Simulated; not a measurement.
Values are calculated unless marked as measured or tabulated.
Ionisation ladder of gadolinium, from Gd XXIII to Gd XLIV. Each ion is in the ground configuration listed by NIST, and IE = E(next ion) - E(this ion). Level of theory: non-relativistic Kohn-Sham, LDA (Slater exchange, Perdew-Wang correlation), spin-unpolarised, spherical densities, point nucleus; relativity is left out, which matters for an element this heavy (a radial shooting solver on a logarithmic mesh with Libxc functionals).

Gd XXIII: configuration [Kr] 4d6; IE, Delta-SCF (eV) 727.09; -e(HOMO) (eV) 707.01; HOMO 4d; <r> HOMO (bohr) 0.558; IE, NIST (eV) 719; kind theory; error (eV) +8.1
Gd XXIV: configuration [Kr] 4d5; IE, Delta-SCF (eV) 767.66; -e(HOMO) (eV) 747.27; HOMO 4d; <r> HOMO (bohr) 0.552; IE, NIST (eV) 761; kind theory; error (eV) +6.7
Gd XXV: configuration [Kr] 4d4; IE, Delta-SCF (eV) 808.84; -e(HOMO) (eV) 788.15; HOMO 4d; <r> HOMO (bohr) 0.546; IE, NIST (eV) 810; kind theory; error (eV) -1.2
Gd XXVI: configuration [Kr] 4d3; IE, Delta-SCF (eV) 850.62; -e(HOMO) (eV) 829.63; HOMO 4d; <r> HOMO (bohr) 0.540; IE, NIST (eV) 851; kind theory; error (eV) -0.4
Gd XXVII: configuration [Kr] 4d2; IE, Delta-SCF (eV) 893.00; -e(HOMO) (eV) 871.71; HOMO 4d; <r> HOMO (bohr) 0.535; IE, NIST (eV) 895; kind theory; error (eV) -2.0
Gd XXVIII: configuration [Kr] 4d1; IE, Delta-SCF (eV) 935.94; -e(HOMO) (eV) 914.37; HOMO 4d; <r> HOMO (bohr) 0.529; IE, NIST (eV) 937; kind theory; error (eV) -1.1
Gd XXIX: configuration [Kr]; IE, Delta-SCF (eV) 1095.6; -e(HOMO) (eV) 1074.0; HOMO 4p; <r> HOMO (bohr) 0.529; IE, NIST (eV) 1100; kind theory; error (eV) -4.4
Gd XXX: configuration [Ar] 3d10 4s2 4p5; IE, Delta-SCF (eV) 1139.1; -e(HOMO) (eV) 1117.3; HOMO 4p; <r> HOMO (bohr) 0.525; IE, NIST (eV) 1142; kind theory; error (eV) -2.9
Gd XXXI: configuration [Ar] 3d10 4s2 4p4; IE, Delta-SCF (eV) 1182.8; -e(HOMO) (eV) 1160.9; HOMO 4p; <r> HOMO (bohr) 0.521; IE, NIST (eV) 1189; kind theory; error (eV) -6.2
Gd XXXII: configuration [Ar] 3d10 4s2 4p3; IE, Delta-SCF (eV) 1226.9; -e(HOMO) (eV) 1204.8; HOMO 4p; <r> HOMO (bohr) 0.518; IE, NIST (eV) 1233; kind theory; error (eV) -6.1
Gd XXXIII: configuration [Ar] 3d10 4s2 4p2; IE, Delta-SCF (eV) 1271.2; -e(HOMO) (eV) 1249.0; HOMO 4p; <r> HOMO (bohr) 0.514; IE, NIST (eV) 1321; kind theory; error (eV) -49.8
Gd XXXIV: configuration [Ar] 3d10 4s2 4p1; IE, Delta-SCF (eV) 1315.6; -e(HOMO) (eV) 1293.4; HOMO 4p; <r> HOMO (bohr) 0.510; IE, NIST (eV) 1368; kind theory; error (eV) -52.4
Gd XXXV: configuration [Ar] 3d10 4s2; IE, Delta-SCF (eV) 1425.3; -e(HOMO) (eV) 1403.3; HOMO 4s; <r> HOMO (bohr) 0.509; IE, NIST (eV) 1481; kind theory; error (eV) -55.7
Gd XXXVI: configuration [Ar] 3d10 4s1; IE, Delta-SCF (eV) 1468.2; -e(HOMO) (eV) 1447.1; HOMO 4s; <r> HOMO (bohr) 0.505; IE, NIST (eV) 1532.3; kind semi-emp.; error (eV) -64.1
Gd XXXVII: configuration [Ar] 3d10; IE, Delta-SCF (eV) 2635.3; -e(HOMO) (eV) 2583.3; HOMO 3d; <r> HOMO (bohr) 0.215; IE, NIST (eV) 2621; kind theory; error (eV) +14.3
Gd XXXVIII: configuration [Ar] 3d9; IE, Delta-SCF (eV) 2740.2; -e(HOMO) (eV) 2687.5; HOMO 3d; <r> HOMO (bohr) 0.213; IE, NIST (eV) 2720; kind theory; error (eV) +20.2
Gd XXXIX: configuration [Ar] 3d8; IE, Delta-SCF (eV) 2846.7; -e(HOMO) (eV) 2793.2; HOMO 3d; <r> HOMO (bohr) 0.211; IE, NIST (eV) 2827; kind theory; error (eV) +19.7
Gd XL: configuration [Ar] 3d7; IE, Delta-SCF (eV) 2954.6; -e(HOMO) (eV) 2900.4; HOMO 3d; <r> HOMO (bohr) 0.209; IE, NIST (eV) 2941; kind theory; error (eV) +13.6
Gd XLI: configuration [Ar] 3d6; IE, Delta-SCF (eV) 3064.0; -e(HOMO) (eV) 3009.1; HOMO 3d; <r> HOMO (bohr) 0.208; IE, NIST (eV) 3050; kind theory; error (eV) +14.0
Gd XLII: configuration [Ar] 3d5; IE, Delta-SCF (eV) 3174.7; -e(HOMO) (eV) 3119.1; HOMO 3d; <r> HOMO (bohr) 0.206; IE, NIST (eV) 3160; kind theory; error (eV) +14.7
Gd XLIII: configuration [Ar] 3d4; IE, Delta-SCF (eV) 3286.9; -e(HOMO) (eV) 3230.6; HOMO 3d; <r> HOMO (bohr) 0.204; IE, NIST (eV) 3312; kind theory; error (eV) -25.1
Gd XLIV: configuration [Ar] 3d3; IE, Delta-SCF (eV) 3400.4; -e(HOMO) (eV) 3343.4; HOMO 3d; <r> HOMO (bohr) 0.202; IE, NIST (eV) 3424; kind theory; error (eV) -23.6

Reference values: NIST Atomic Spectra Database (exp. = measured, semi-emp. = semi-empirical, theory = theoretical value adopted there). The ionisation energy per charge of the ion left behind rises most, in proportion, at Gd XXXVII ([Ar] 3d10), from 40.784 to 71.223 eV. Relativity is left out here, which matters for elements this heavy. Spin polarisation and multiplet splitting are left out, so open shells lie too high by an amount that depends on their filling.

Beside tabulated values, note that spin-unpolarised runs miss the spin-polarisation part of the exchange energy of open shells.

Time and hardware: 23 timed runs behind this took 0.05 to 0.08 s of wall time each (median 0.06 s), on one thread (processor not recorded).
